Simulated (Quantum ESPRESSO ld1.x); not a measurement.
The silicon ion Si2+, configuration [He] 2s2 2p5.5 3s2 4s0.5 (fractional occupations, a model configuration).

Method: scalar-relativistic Kohn-Sham, LDA (Slater exchange, Perdew-Zunger correlation), spin-polarised, spherical densities, point nucleus; open shells are filled with parallel spins first; computed with ld1.x of Quantum ESPRESSO 7.5.

Energy parts (eV):
part                     energy
total                  -7778.99
kinetic                 7792.57
electron-nucleus      -18233.08
Hartree                 3166.43
exchange-correlation    -504.90

Orbitals (lengths in bohr, moments of r in powers of bohr; <r^-3> diverges for s and p1/2):
| orbital | occ. | eigenvalue (eV) | <r^2> | <r^-3> |
|---|---|---|---|---|
| 1s up | 1 | -1819.47 | 0.01678 | - |
| 1s down | 1 | -1818.56 | 0.01677 | - |
| 2s up | 1 | -173.930 | 0.3756 | - |
| 2s down | 1 | -172.500 | 0.3774 | - |
| 2p up | 3 | -131.472 | 0.3443 | 50.56 |
| 2p down | 2.5 | -129.885 | 0.3473 | 50.25 |
| 3s up | 1 | -32.9173 | 3.895 | - |
| 3s down | 1 | -32.6700 | 3.900 | - |
| 4s up | 0.5 | -11.8101 | 21.31 | - |
| 4s down | 0 | -11.2460 | 21.64 | - |

The highest occupied level is 4s up at -11.810 eV. Spin moment in Bohr magnetons: 1. The density falls to 0.001 e/bohr^3 at r = 3.93 bohr.

The calculation behind this took 0.69 s of wall time on one thread (processor not recorded).
